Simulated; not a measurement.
Values are calculated unless marked as measured or tabulated.
Zr V, 36 electrons, occupied as [Kr]. Code: a radial shooting solver on a logarithmic mesh with Libxc functionals. Model: scalar-relativistic Kohn-Sham, revPBE, spin-polarised, spherical densities, finite nucleus; Fermi nuclear charge, rms radius 4.2694 fm.

Unscreened Slater integrals over Kohn-Sham orbitals (cm^-1). They are taken over the spin-up orbitals. Empty in this configuration: 4d.

integral    value
F0(4p,4p)  150160
F2(4p,4p)   79640
F0(4p,4s)  157330
G1(4p,4s)  107070
F0(4p,3d)  193770
F2(4p,3d)   44597
G1(4p,3d)   14505
G3(4p,3d)   13900
F0(4p,3p)  193290
F2(4p,3p)   45285
G0(4p,3p)   11505
G2(4p,3p)   13613
F0(4p,4d)  129500
F2(4p,4d)   64471
G1(4p,4d)   80008
G3(4p,4d)   49170
F0(4s,4s)  165850
F0(4s,3d)  210730
G2(4s,3d)   17612
F0(4s,3p)  210180
G1(4s,3p)   16234
F0(4s,4d)  133800
G2(4s,4d)   57335
F0(3d,3d)  443010
F2(3d,3d)  216880
F4(3d,3d)  137490
F0(3d,3p)  432750
F2(3d,3p)  209080
G1(3d,3p)  246790
G3(3d,3p)  155780
F0(3d,4d)  155000
F2(3d,4d)   28077
F4(3d,4d)   12099
G0(3d,4d)  9383.5
G2(3d,4d)   10370
G4(3d,4d)  7751.7
F0(3p,3p)  428400
F2(3p,3p)  215560
F0(3p,4d)  154240
F2(3p,4d)   27309
G1(3p,4d)  6587.0
G3(3p,4d)  6244.2
F0(4d,4d)  115880
F2(4d,4d)   59597
F4(4d,4d)   39389

The run behind this needed 0.13 s of wall time on one thread (processor not recorded).
